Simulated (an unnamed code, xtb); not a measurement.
Highest harmonic wavenumber: GFN2-xTB against PBE0 for 10 heavy main-group (beyond krypton) species (cm⁻¹; each level at its own relaxed geometries; xtb for GFN2-xTB; the unnamed code for the rest; where no basis is named, def2-TZVP with def2 ECPs; DFT functionals carry a dispersion term only where D3 is named).

```csv
species,quantity,GFN2-xTB
"BI3, singlet",highest mode,737
"tetraantimony, singlet",highest mode,220
"InI3, singlet",highest mode,251
"GeI2, singlet",highest mode,250
"AlI3, singlet",highest mode,512
"InF3, singlet",highest mode,360
"SiI4, singlet",highest mode,439
"InCl3, singlet",highest mode,322
"SnBr4, singlet",highest mode,219
"SnBr2, singlet",highest mode,235
```

Q: Predict the sign and size of the difference between GFN2-xTB and PBE0 for these rows.

A: Over these rows GFN2-xTB lies above PBE0 in 5 and below it in 5. Mean signed difference -29.7 cm⁻¹ (median +1.1), mean absolute 60.9 cm⁻¹. Range: -277 (InF3, singlet) to +80 (AlI3, singlet); nearest: SnBr2, singlet.

```csv
species,quantity,GFN2-xTB,PBE,PBE0,GFN2-xTB − PBE0
"InF3, singlet",highest mode,360,597,637,-277
"InCl3, singlet",highest mode,322,377,397,-76
"SnBr4, singlet",highest mode,219,264,282,-63
"tetraantimony, singlet",highest mode,220,233,248,-27
"SnBr2, singlet",highest mode,235,234,246,-10
"BI3, singlet",highest mode,737,692,724,+13
"GeI2, singlet",highest mode,250,224,236,+14
"InI3, singlet",highest mode,251,217,230,+21
"SiI4, singlet",highest mode,439,390,412,+28
"AlI3, singlet",highest mode,512,416,432,+80
```

Modes are matched by rank, not by symmetry. PBE0 is itself an approximate functional, so these are differences between two approximations. How the rows were picked: each rests on the lowest structure that PBE0 found for a species, here main-group singlets alone with hydrogen on one element at most, and only if it has the bonds drawn (isomer and cluster sets apart). 12 such values of this class stand on points that pass the checks (modes over 15 cm⁻¹, clear bonding, no singlet with degenerate open orbitals and, where defined, T1 under 0.022 for singlets or 0.03 for open shells and <S²> within 0.1 of the pure value); species with a large T1 in CCSD(T) are not taken. For 10 of them GFN2-xTB reaches like points (same bonds, angles within 12°, torsions within 30°, angle sums at three-coordinate atoms within 8°) that pass too; the other 2 are left out, so the spread may be understated. All of them are shown. Differences are taken before rounding.
